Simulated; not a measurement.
C$_{4}$H$_{6}$F$_{2}$O, SMILES `F[C@@H]1CO[C@@H](F)C1`, 13 atoms. Charge 0, multiplicity 1. All runs use 4 threads of an Intel Xeon Platinum 8259CL on a shared host. Correlated methods freeze the cores.

(1) How many basis functions does each run have, and how long does it take? RKS ωB97M-V/def2-QZVPP energy; RKS PBE0-D4/def2-TZVP relaxation (10 steps); RKS PBE0-D4/def2-QZVPP energy; RHF-MP2/def2-QZVPP energy; RKS revPBE-D4/def2-TZVPP energy; direct RPA on PBE orbitals/def2-TZVPP energy; RHF-CCSD(T)/def2-TZVPP energy; RKS PBE0-D4/def2-TZVP frequencies; RKS LC-ωPBE/def2-TZVPP energy; RHF-CCSD(T)/def2-SVP energy; RKS ωB97M-V/def2-SVP energy; RKS ωB97X-V/def2-TZVPP energy. (Estimate.)

Answers

(1) Computed: Other jobs shared the machine, so times are rough.

| level | job | functions | wall time | peak host memory (GiB) |
| --- | --- | --- | --- | --- |
| RKS revPBE-D4/def2-TZVPP | energy | 301 | 3.3 s | 0.44 |
| RKS LC-ωPBE/def2-TZVPP | energy | 301 | 4.1 s | 0.66 |
| RKS ωB97M-V/def2-SVP | energy | 128 | 4.8 s | 0.44 |
| direct RPA on PBE orbitals/def2-TZVPP | energy | 301 | 9.5 s | 1 |
| RKS ωB97X-V/def2-TZVPP | energy | 301 | 11 s | 1.1 |
| RKS PBE0-D4/def2-QZVPP | energy | 579 | 13 s | 2.5 |
| RHF-CCSD(T)/def2-SVP | energy | 128 | 15 s | 0.99 |
| RKS ωB97M-V/def2-QZVPP | energy | 579 | 27 s | 3 |
| RHF-MP2/def2-QZVPP | energy | 579 | 42 s | 5.4 |
| RKS PBE0-D4/def2-TZVP | relaxation (10 steps) | 253 | 53 s | 0.85 |
| RKS PBE0-D4/def2-TZVP | frequencies | 253 | 5.1 min | 0.89 |
| RHF-CCSD(T)/def2-TZVPP | energy | 301 | 12 min | 5 |

LC-ωPBE has ω = 0.4 bohr⁻¹.
